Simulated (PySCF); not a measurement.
A geometry optimisation on Ta(C5H4Me)2(SH)2, `C[c-]12->[Ta+2]3456789([SH])([SH])(<-[cH]([cH]->3[cH]->41)[cH]->52)<-[cH]1[cH]->6[cH]->7[c-]->8(C)[cH]->91` [radical].

Computed with PBE0-D3(BJ)/def2-SVP geometry optimisation, gas phase, def2 core potentials past Kr (PySCF 2.14.0). Start geometry: GFN1-xTB. A driver script takes a list of jobs; this job's settings line and coordinates (Å) are shown.

Command:
```bash
OMP_NUM_THREADS=1 python probes_run.py task.json out
```

Input:
```
{"job": {"xc": "PBE0", "basis": "def2-SVP", "d3": "d3bj", "grid": 1, "maxiter": 40, "shake": 0.03, "kind": "geom"}, "charge": 0, "multiplicity": 2}
Ta     0.211020    -0.340220    -0.092430
C      0.469250    -0.285420     2.210760
C      1.762770    -0.382680     2.857880
C     -0.103370     0.934290     1.884880
C     -1.480020     0.562060     1.371250
C     -1.584530    -0.815860     1.394970
C     -0.342520    -1.363210     1.910370
H      2.401260    -1.243900     2.509320
H      1.688230    -0.445960     4.022310
H      2.418970     0.500300     2.701150
H      0.128320     1.923490     2.105550
H     -2.238410     1.276970     1.144060
H     -2.534970    -1.370240     1.095070
H     -0.212740    -2.393950     2.119210
C     -0.725470     0.905580    -1.904510
C     -0.895150     2.468810    -1.888460
C      0.429450     0.270360    -2.394180
C      0.130290    -1.124410    -2.308800
C     -1.124900    -1.345500    -1.756280
C     -1.742490    -0.013870    -1.512000
H     -1.720810     2.727800    -1.236470
H     -1.162220     2.700470    -2.936300
H      0.061640     2.958840    -1.705360
H      1.292600     0.701940    -2.832730
H      0.863310    -1.962630    -2.663070
H     -1.668010    -2.222500    -1.642070
H     -2.687410     0.114690    -1.137980
S      2.044460     1.316490     0.043100
H      2.839140     0.801520    -0.955020
S      1.974430    -1.831130    -0.124330
H      1.346450    -3.032870    -0.286430
```

Output:
```
step   0  E = -1318.98640994  max force = 0.103627
step   1  E = -1319.04541980  max force = 0.028327
step   2  E = -1319.05096839  max force = 0.008566
step   3  E = -1319.05314673  max force = 0.005469
step   4  E = -1319.05390472  max force = 0.004684
step   5  E = -1319.05413374  max force = 0.003883
step   6  E = -1319.05424584  max force = 0.003223
step   7  E = -1319.05435822  max force = 0.002431
step   8  E = -1319.05446806  max force = 0.001468
step   9  E = -1319.05453363  max force = 0.000963
step  10  E = -1319.05456063  max force = 0.000668
step  11  E = -1319.05457286  max force = 0.000556
step  12  E = -1319.05457924  max force = 0.000324
optimisation converged
```

Energies in Eh; «max force» is the largest Cartesian gradient component in Eh/bohr.

Q: Give the first gradient maximum in eV/Å.

A: With 1 Eh/bohr = 51.422 eV/Å, 5.329 eV/Å.

Summary of the converged run: final energy -1319.05458 Eh after 12 steps; dipole 4.77 D.

On an Arm Neoverse V2 with one thread (shared host), this took 62 min of wall time and 2.5 GiB of memory at its peak.
Labels such as C1 count atoms from 1, the log's own numbers from 0.
